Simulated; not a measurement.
Two isomers of C3H5F3O: A = `CC(F)(F)OCF`, B = `COC(F)C(F)F`.

Computed with an electronic-structure code on PBE0-D4/def2-TZVP structures; ΔE is electronic, products minus reactants. CCSD(T)/CBS adds triple-zeta CCSD(T) − MP2 to the extrapolated MP2 energy (def2 sets, frozen cores). Functionals use def2-TZVPP. Each species was taken in one conformer, which may not be the lowest.

(1) Which is lower in electronic energy at CCSD(T)/CBS, and by how much? (Estimate.)

(2) Give E(B) − E(A) in kcal/mol with r2SCAN-D4, HF/def2-TZVPP, BLYP-D4, LDA (SPW92), PBE-D4, MP2/def2-TZVPP, CCSD(T)/def2-SVP. (An estimate is asked.)

(3) Does the order hold for the free energy at 298.15 K (harmonic terms from PBE0-D4)? (Estimate.)

Largest T1 diagnostic: 0.012.

## Answers

(1) The calculation gave: A, by 17.2 kcal/mol.

(2) The program gave: r2SCAN-D4 18.3, HF/def2-TZVPP 17.0, BLYP-D4 15.7, LDA (SPW92) 18.5, PBE-D4 16.7, MP2/def2-TZVPP 17.9, CCSD(T)/def2-SVP 19.1. None reverses the order clearly.

(3) The program gave: Yes: G(B) − G(A) = +17.1 kcal/mol, for one conformer each.

From BLYP to BHLYP (50 % exact exchange), in def2-TZVPP and without D4, E(B) − E(A) moves by +1.6 kcal/mol. Leaving LDA and LC-ωPBE aside and taking each functional with its dispersion term where it has one, the values, not all of them listed here, spread over 2.8 kcal/mol, from BLYP-D4 to r2SCAN0-D4. LDA lies +2.0 kcal/mol from PBE without D4.

Wall-clock times of runs on species here (12 atoms): BLYP-D4/def2-TZVPP single point (2 runs), 1.4 to 2.9 s each; PBE0-D4/def2-TZVPP single point (2 runs), 2.2 to 5.5 s each; CCSD(T)/def2-SVP single point (2 runs), 11 to 24 s each; CCSD(T)/def2-TZVPP single point (2 runs), 5.7 to 13 min each. They ran on 4 to 8 threads of Arm Neoverse V1 or Arm Neoverse V2. The hosts were shared, so the times are rough. The program was a development build.
